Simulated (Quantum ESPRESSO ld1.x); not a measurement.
Q: The table gives one normalised radial function P(r) = r R(r) of No2+ in [Rn] 5f13 7f1 (r in bohr). Method: scalar-relativistic Kohn-Sham, LDA (Slater exchange, VWN5 correlation), spin-polarised, spherical densities, point nucleus; open shells are filled with parallel spins first (spin-orbit coupling, left out, can overturn this in heavy ions); computed with ld1.x of Quantum ESPRESSO 7.5.

r         P
0.001687   0.0000
0.002011   0.0000
0.002398   0.0000
0.00286    0.0000
0.00341    0.0000
0.004066   0.0000
0.004849   0.0000
0.005782   0.0000
0.006895   0.0001
0.008156   0.0001
0.009726   0.0002
0.0116     0.0005
0.01383    0.0009
0.01649    0.0016
0.01966    0.0029
0.02345    0.0053
0.02796    0.0094
0.03334    0.0165
0.03976    0.0282
0.04741    0.0472
0.05653    0.0768
0.06741    0.1207
0.08038    0.1824
0.09585    0.2631
0.1143     0.3592
0.1363     0.4595
0.1625     0.5428
0.1938     0.5795
0.2311     0.5371
0.2756     0.3923
0.3286     0.1425
0.3918    -0.1851
0.4672    -0.5343
0.5571    -0.8343
0.6643    -1.0250
0.7922    -1.0807
0.9446    -1.0153
1.126     -0.8684
1.343     -0.6851
1.602     -0.5021
1.91      -0.3417
2.259     -0.2193
2.694     -0.1253
3.212     -0.0637
3.831     -0.0281
4.568     -0.0105
5.447     -0.0032
6.495     -0.0007
7.745     -0.0001
9.235     0.0000
11.01     0.0000
13.13      0.0000
15.66      0.0000
18.67      0.0000
22.27      0.0000
26.55      0.0000
31.66      0.0000

Which n and l does it have? It may be an empty orbital.

A: n = 5, l = 3: the number of nodes gives n - l - 1 = 1, the rise at small r (about r^(l+1), flatter next to the nucleus through relativity) gives l, and the extent must fit the shell. The curve is that of 5f down; the table hardly tells the two spins apart. 5f down: eigenvalue -33.207 eV, 1 radial node at r = 0.356 bohr, <r> = 1.01 bohr, 90 % of the charge inside 1.60 bohr.

The calculation behind this needed 1 s (wall time) on one thread (processor not recorded).
